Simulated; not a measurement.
`CC[SiH2]N` + `C=C[SiH](O)O` → `C=C[SiH](N)CC` + `O[SiH2]O`  (redistribution)

Gas-phase electronic energies from the program, PBE0-D4/def2-TZVP geometries. CCSD(T)/CBS adds triple-zeta CCSD(T) − MP2 to the extrapolated MP2 energy (def2 sets, frozen cores). Functionals use def2-TZVPP. HSE06 is defined as in plane-wave codes. Each species was taken in one conformer, which may not be the lowest.

```tsv
level	ΔE (kJ/mol)	difference from CCSD(T)/CBS
LDA (SPW92)	4.9	1.9
BLYP-D4	2.9	-0.1
r2SCAN0-D4	4.7	1.7
HSE06-D4	3.9	0.9
BHLYP-D4	3.9	0.9
CAM-B3LYP-D4	4.0	1.0
B2PLYP	4.7	1.7
BLYP	6.5	3.5
r2SCAN0	5.9	2.9
HSE06	6.0	3.0
BHLYP	6.6	3.6
LC-ωPBE	5.9	2.9
RPA@PBE/def2-TZVPP	3.4	0.4
MP2/def2-SVP	4.0	1.0
HF/def2-TZVPP	7.4	4.4
SCS-MP2/def2-TZVPP	2.4	-0.6
CCSD(T)/CBS	3.0	0
```

Largest T1 diagnostic among the species: 0.012.

The D4 term adds −3.2 kJ/mol with B3LYP and −2.1 kJ/mol with PBE0; it sums over pairs of atoms, weighted by their polarisabilities, and B3LYP, whose exchange is more repulsive, gets the larger term. Leaving LDA and LC-ωPBE aside and taking each functional with its dispersion term where it has one, the values, not all of them listed here, spread over 3.8 kJ/mol, from BLYP-D4 to B97M-V. In def2-TZVPP, CCSD(T) changes the Hartree–Fock value by −4.1 kJ/mol (the triples alone add −0.8 kJ/mol) and MP2 changes it by −6.0 kJ/mol.

B3LYP here is the variant with VWN-RPA as its local correlation; programs differ in this.

CCSD(T)/CBS has its own doubt, a few kJ/mol and more with outer-core shells, so smaller differences from it don't rank the levels.

Wall-clock times of runs on species here (7 to 17 atoms): BLYP-D4/def2-TZVPP single point (4 runs), 0.8 to 2.6 s each on 2 to 4 threads, plus one NVIDIA H100 GPU for one of the runs; PBE0-D4/def2-TZVP vibrational analysis (3 runs), 27 s to 2.2 min each on 4 threads. They ran on various AMD EPYC and Arm Neoverse processors. The hosts and some GPUs were shared, so the times are rough. The program was a development build.
